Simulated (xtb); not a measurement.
Here is a job for xtb.
```
$ xtb mol.xyz --gfn 2 --uhf 1 --opt vtight --json

# file mol.xyz
6

C      1.50458774    -0.20893483     0.22099109
C      0.27184965    -0.03126270     0.06721694
C     -1.12974719     0.16437291    -0.07672581
H      2.53073095    -0.40327763     0.23809882
H     -1.42711264     0.92071377    -0.66012794
H     -1.78404770    -0.52844981     0.25842569
```

Question: What does this run give for the total energy at the end of the optimisation, dipole moment?

Answer: 
| Property | Value |
|---|---|
| total energy at the end of the optimisation | -7.8031 Eh |
| dipole moment | 0.15 D |
